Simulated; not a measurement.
Ligand exchange: CH2Br2 + SiH(CH3)Br2 → C2H5Br + SiHBr3

Species: CH2Br2 (dibromomethane) `BrCBr`, singlet; SiH(CH3)Br2, singlet; C2H5Br (bromoethane) `CCBr`, singlet; SiHBr3 `Br[SiH](Br)Br`, singlet. The partners trade Br for CH3: C–Br and Si–CH3 bonds give way to C–CH3 and Si–Br.

Shapes, held fixed at every level: PBE0-D4/def2-TZVP. Programs: an electronic-structure code. The zero-point and thermal change to 298 K, harmonic and unscaled (PBE0-D4/def2-TZVP), is +5.5 kJ/mol.

| level | kind | ΔH(298 K) (kJ/mol) | less CCSD(T)/def2-TZVPP | core time (sum over the molecules) |
| --- | --- | --- | --- | --- |
| BHLYP-D4/def2-TZVPP | global hybrid | -109.6 | -8.2 | 53 s |
| PBE0-D4/def2-TZVPP | global hybrid | -105.5 | -4.1 | 52 s |
| r2SCAN0-D4/def2-TZVPP | global hybrid | -108.7 | -7.3 | 93 s |
| B2PLYP/def2-TZVPP | double hybrid | -102.9 | -1.5 | 86 s |
| CCSD(T)/def2-SVP | coupled cluster or CI | -115.2 | -13.8 | 1.7 min |
| CCSD/def2-SVP | coupled cluster or CI | -116.3 | -14.9 | – |
| CCSD(T)/def2-TZVPP | coupled cluster or CI | -101.4 | 0.0 | 29 min |

The highest level, CCSD(T)/def2-TZVPP, gives ΔH(298 K) = -101.4 kJ/mol; the levels span -116.3 to -101.4. The column of differences is taken from that level and isn't an error. No measured value is set beside it here. Relativity is left out for Br. Outer-core shells of Br are correlated, in sets that cover them unevenly. Core time is wall time times threads, on shared x86 and Arm servers, and rough.

Run times: 28 timed runs behind this (inputs of 5 to 8 atoms) needed 1.6 s to 5.3 min of wall time each (median 6.5 s), on 2 to 4 threads of Arm Neoverse V1 or Intel Xeon Platinum 8488C (where recorded). Some hosts were shared with other jobs. The program was a development build.
